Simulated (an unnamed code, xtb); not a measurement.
# C4H5BrF2: which of two isomers lies lower

We compare X, `C/C=C/C(F)(F)Br`, a singlet, with Y, `C=C(Br)CC(F)F`, a singlet. Both are isolated molecules in the gas phase, relaxed with B3LYP-D3(BJ)/def2-SVP; the shapes shown needn't be the lowest conformers.

X (Å):

```xyz
12

C    -1.6541   -0.6553   -0.5471
C    -0.7700   -1.0627    0.5871
C    -0.8576   -0.5862    1.8329
C     0.0439   -1.0184    2.9362
Br    1.2227    0.4953    3.4908
F     0.8385   -2.0425    2.5927
F    -0.6528   -1.3868    4.0257
H    -2.1742   -1.5312   -0.9714
H    -1.0568   -0.2208   -1.3674
H    -2.4090    0.0829   -0.2387
H     0.0075   -1.8032    0.3692
H    -1.6004    0.1622    2.1227
```

Y (Å):

```tsv
atom	x (Å)	y (Å)	z (Å)
C	0.3167	1.4080	-1.3754
C	0.3498	0.4906	-0.4102
C	-0.6788	0.3062	0.6650
C	-1.4821	-0.9778	0.5336
Br	1.8072	-0.7594	-0.3285
F	-2.1828	-0.9679	-0.6306
F	-2.3748	-1.0498	1.5574
H	1.0972	1.4870	-2.1335
H	-0.5198	2.1112	-1.4187
H	-0.2013	0.3026	1.6577
H	-1.3959	1.1416	0.6334
H	-0.8555	-1.8857	0.5518
```

**Question.** Estimate E(Y) − E(X) at the level CCSD(T)/def2-SVP + ΔMP2/def2-TZVPP.

**Answer.** Calculated at CCSD(T)/def2-SVP + ΔMP2/def2-TZVPP: E(Y) − E(X) = −0.116 eV, so structure Y lies lower.

The same difference at several levels:

```json
{"level": "GFN2-xTB", "geometry": "GFN2-xTB", "E(Y) − E(X) (eV)": "−0.061", "departure from the last row (eV)": "+0.056", "job, with rough time for the two": "optimisation"}
{"level": "HF/STO-3G", "geometry": "GFN2-xTB", "E(Y) − E(X) (eV)": "+0.176", "departure from the last row (eV)": "+0.292", "job, with rough time for the two": "single point, 0.46 s"}
{"level": "r2SCAN-D4/def2-SVP", "geometry": "GFN2-xTB", "E(Y) − E(X) (eV)": "+0.076", "departure from the last row (eV)": "+0.193", "job, with rough time for the two": "single point, 4.6 s"}
{"level": "B3LYP-D3(BJ)/def2-SVP", "geometry": "B3LYP-D3(BJ)/def2-SVP", "E(Y) − E(X) (eV)": "+0.011", "departure from the last row (eV)": "+0.128", "job, with rough time for the two": "optimisation, 58 s"}
{"level": "HF/def2-SVP", "geometry": "B3LYP-D3(BJ)/def2-SVP", "E(Y) − E(X) (eV)": "−0.124", "departure from the last row (eV)": "−0.008", "job, with rough time for the two": "part of the CCSD(T) run"}
{"level": "MP2/def2-SVP", "geometry": "B3LYP-D3(BJ)/def2-SVP", "E(Y) − E(X) (eV)": "−0.063", "departure from the last row (eV)": "+0.054", "job, with rough time for the two": "part of the CCSD(T) run"}
{"level": "CCSD(T)/def2-SVP", "geometry": "B3LYP-D3(BJ)/def2-SVP", "E(Y) − E(X) (eV)": "−0.057", "departure from the last row (eV)": "+0.059", "job, with rough time for the two": "single point"}
{"level": "CCSD(T)/def2-SVP + ΔMP2/def2-TZVPP", "geometry": "B3LYP-D3(BJ)/def2-SVP", "E(Y) − E(X) (eV)": "−0.116", "departure from the last row (eV)": "", "job, with rough time for the two": "single point, 1.8 min"}
```

As drawn, both hold the same kinds of bond in the same numbers. Structure X has 1 methyl group, Y 0.

HF/STO-3G, r2SCAN-D4/def2-SVP put the two in the other order. B3LYP-D3(BJ)/def2-SVP finds them nearly level. The largest departure from CCSD(T)/def2-SVP + ΔMP2/def2-TZVPP is that of HF/STO-3G, 0.292 eV. The last row adds to CCSD(T) the change of the MP2 difference between the two basis sets, here −0.059 eV.

With thermal terms from frequencies at re-optimised GFN2-xTB minima (ideal gas, soft modes damped towards free rotors, one conformer each, 298.15 K, 1 atm): on the last row, ΔE + ΔZPE = −0.091, ΔH = −0.107, ΔG = −0.085 eV.

The correlated steps freeze 15 core orbitals; the filled d shell of Br is correlated, in a basis made for valence electrons. Programs: unnamed code, xtb 6.7.1; the last row on 4 threads of Arm Neoverse V1 on a shared host.
